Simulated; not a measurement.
Geometry (Å), basis def2-QZVPP:
```xyz
17

C      2.62354    -0.07648    -0.62402
C      1.13920     0.28693    -0.66902
C      0.33195    -0.26908     0.51362
C     -1.15402     0.08277     0.49110
C     -1.77381     0.99377     1.27084
C     -1.92997    -0.71640    -0.54593
H      3.08550     0.29062     0.29771
H      3.18039     0.34716    -1.46706
H      2.76223    -1.16194    -0.64533
H      0.70747    -0.07308    -1.60848
H      1.02401     1.37533    -0.67561
H      0.48081    -1.36486     0.52888
H      0.76811     0.12054     1.43945
H     -1.01293     1.43873     1.95975
H     -2.97952    -0.42390    -0.49863
H     -1.86075    -1.80406    -0.37339
H     -1.57667    -0.55362    -1.57688
```

Output of a run of the program:

```
WARN dft: RAYON_NUM_THREADS=12 ignored (pool sized by the plan → 12); use --threads N
Functional definition: PBE0
integrals: 1.28 GiB planned
1728 factors; their error is unknown
0.90 GiB of the device are held for the grids
5.33 GiB of device memory are held for the factors and their scratch space
mean field: 8.18 GiB planned
mean field evaluation 1: about -6382.9997 eV, gradient 6.6e1 eV
mean field evaluation 2: about -6339.5005 eV, gradient 1.1e2 eV
mean field evaluation 4: about -6393.7912 eV, gradient 1.1e1 eV
mean field evaluation 8: about -6394.2987 eV, gradient 3.8e-1 eV
mean field evaluation 16: about -6394.2990 eV, gradient 5.8e-4 eV
mean field -6394.29902729 eV, -234.9861550413 hartree, gradient 4.3e-5 eV, S^2 0.000000; 0 other end points of the search recorded, 0 dependent functions left out
reference -6394.29907276 eV, -234.9861567125 hartree; 24, 24 occupied and 648, 648 virtual orbitals, 1728 factors
Total energy: -6394.29907276 eV, -234.9861567125 hartree
```

**Question.** Write an input that produces this run.

**Answer.** One answer among several that fit: 
```yaml
crystal:
  periodic: [false, false, false]
  atoms:
    - {symbol: C, position_ang: [2.62354131, -0.07648354, -0.62401741]}
    - {symbol: C, position_ang: [1.13919953, 0.28693350, -0.66902059]}
    - {symbol: C, position_ang: [0.33194608, -0.26907549, 0.51362469]}
    - {symbol: C, position_ang: [-1.15402277, 0.08276627, 0.49109654]}
    - {symbol: C, position_ang: [-1.77380583, 0.99377239, 1.27084056]}
    - {symbol: C, position_ang: [-1.92996567, -0.71640079, -0.54592594]}
    - {symbol: H, position_ang: [3.08549782, 0.29062395, 0.29771044]}
    - {symbol: H, position_ang: [3.18039366, 0.34716136, -1.46706227]}
    - {symbol: H, position_ang: [2.76222977, -1.16194183, -0.64532784]}
    - {symbol: H, position_ang: [0.70746977, -0.07308123, -1.60848072]}
    - {symbol: H, position_ang: [1.02400676, 1.37533049, -0.67560707]}
    - {symbol: H, position_ang: [0.48080785, -1.36486480, 0.52887713]}
    - {symbol: H, position_ang: [0.76811436, 0.12054472, 1.43944894]}
    - {symbol: H, position_ang: [-1.01292965, 1.43872784, 1.95975301]}
    - {symbol: H, position_ang: [-2.97952325, -0.42389926, -0.49862897]}
    - {symbol: H, position_ang: [-1.86075003, -1.80405817, -0.37339295]}
    - {symbol: H, position_ang: [-1.57667287, -0.55361732, -1.57687699]}
basis:
  gaussian:
    orbitals: def2-QZVPP.json
hamiltonian:
  xc: {name: PBE0}
total_charge: -1
``` A basis named .json is the Basis Set Exchange file of that set.

Keys are those of the program.
